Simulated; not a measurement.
Question: Lv, 116 electrons, occupied as [Rn] 5f14 6d10 7s2 7p4 (a chosen configuration; the ground configuration is not known). Method: scalar-relativistic Kohn-Sham, PBEsol, spin-polarised, spherical densities, point nucleus; open shells are filled with parallel spins first (spin-orbit coupling, left out, can overturn this in heavy ions); computed with a radial shooting solver on a logarithmic mesh with Libxc functionals. Some entries of the table are withheld. Estimate them.

orbital  occ.  eigenvalue (hartree)  <1/r> (bohr^-1)  <r^2> (bohr^2)
1s up       1             -7885.459            215.7       0.0001203
1s down     1             -7885.458            215.7       0.0001203
2s up       1             -1637.338            50.52        0.001746
2s down     1             -1637.337            50.52        0.001746
2p up       3             -1179.566            32.96        0.001945
2p down     3             -1179.566            32.96        0.001945
3s up       1             -442.4785            17.59         0.01153
3s down     1             -442.4781            17.59         0.01153
3p up       3             -321.3761            12.92         0.01457
3p down     3             -321.3757            12.92         0.01457
3d up       5             -256.5659            11.53         0.01255
3d down     5             -256.5656            11.53         0.01255
4s up       1             -128.9926            7.602         0.05154
4s down     1             -128.9921            7.602         0.05154
4p up       3             -90.03866            5.900         0.06806
4p down     3             -90.03814            5.900         0.06806
4d up       5             -65.43307            5.253         0.07359
4d down     5             -65.43253            5.253         0.07359
4f up       7             -43.28428            4.880         0.06588
4f down     7             -43.28378            4.880         0.06588
5s up       1             -34.98393            3.601          0.1961
5s down     1             -34.98299            3.601          0.1961
5p up       3             -21.93030            2.844          0.2725
5p down     3             -21.92941            2.844          0.2725
5d up       5             -12.83584            2.435          0.3462
5d down     5             -12.83473            2.435          0.3462
6s up       1              -7.14709            1.671          0.7753
6s down     1              -7.14469            1.671          0.7754
5f up       7              -4.60953            2.019          0.4737
5f down     7              -4.60804            2.019          0.4736
6p up       3              -3.46142            1.263           1.232
6p down     3              -3.45924            1.264           1.231
6d up       5              -0.96765           0.9191           2.269
6d down     5              -0.95936           0.9242           2.236
7s up       1              -0.82054           0.6646           4.244
7s down     1              -0.79494           0.6724           4.162
7p up       3              -0.20815              (1)           10.40
7p down     1              -0.16724              (2)           10.84

Answer: 
(1) 7p up <1/r> (bohr^-1): 0.4156
(2) 7p down <1/r> (bohr^-1): 0.4127

Run time: the run behind this needed 0.56 s on one thread (processor not recorded).
